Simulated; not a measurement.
Exchange energies: the exact (Fock) value of the Kohn-Sham orbitals and density-functional approximations, in hartree. Species: As [Ar] 3d10 4s2 4p3; Ce4+ [Xe]; Eu+ [Xe] 4f7 6s1. Calculated with a radial shooting solver on a logarithmic mesh with Libxc functionals: non-relativistic Kohn-Sham, PBE, spin-polarised, spherical densities, point nucleus. Every spin shell is full or empty, so the densities are truly spherical. Functionals are evaluated on that one density, not self-consistently.

| functional | As | Ce4+ | Eu+ |
|---|---|---|---|
| exact | -81.3857 | -198.574 | -230.205 |
| LDA | -76.817 | -189.44 | -220.53 |
| RPBE | -81.374 | -198.08 | -230.00 |
| OPTX | -82.131 | -201.31 | -234.08 |
| AM05 | -77.209 | -190.03 | -221.13 |
| SOGGA | -79.353 | -194.26 | -225.82 |
| TPSS | -81.428 | -197.90 | -229.69 |
| revTPSS | -80.841 | -196.72 | -228.39 |
| r2SCAN | -81.445 | -198.29 | -230.12 |

Time and hardware: 3 timed runs behind this took 0.14 to 0.18 s of wall time each, on one thread (processor not recorded).
